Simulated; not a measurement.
Task: The table gives one normalised radial function P(r) = r R(r) of Fl in [Rn] 5f14 6d10 7s2 7p1.5 7d0.5 (r in bohr). Calculated with a radial shooting solver on a logarithmic mesh with Libxc functionals: scalar-relativistic Kohn-Sham, HCTH/407, spin-unpolarised, spherical densities, point nucleus.

| r | P |
|---|---|
| 0.0009117 | 0.1651 |
| 0.001571 | 0.1974 |
| 0.002706 | 0.2122 |
| 0.004662 | 0.1792 |
| 0.008033 | 0.0581 |
| 0.01395 | -0.1565 |
| 0.02404 | -0.2946 |
| 0.04141 | -0.0267 |
| 0.07135 | 0.4065 |
| 0.1229 | -0.1696 |
| 0.2118 | -0.3389 |
| 0.3649 | 0.7747 |
| 0.6337 | -0.8814 |
| 1.092 | -0.9809 |
| 1.881 | -0.1134 |
| 3.241 | -0.0012 |
| 5.583 | 0.0000 |
| 9.619 | 0.0000 |
| 16.57 | 0.0000 |
| 28.78 | 0.0000 |

Which n and l does it have? It may be an empty orbital.

Result: n = 6, l = 0: the number of nodes gives n - l - 1 = 5, the rise at small r (about r^(l+1), flatter next to the nucleus through relativity) gives l, and the extent must fit the shell. The curve is that of 6s. 6s: eigenvalue -168.30 eV, 5 radial nodes at r = 0.00949, 0.0426, 0.112, 0.243, 0.504 bohr, <r> = 0.876 bohr, 90 % of the charge inside 1.23 bohr.

Run time: the run behind this took 0.72 s of wall time on one thread (processor not recorded).
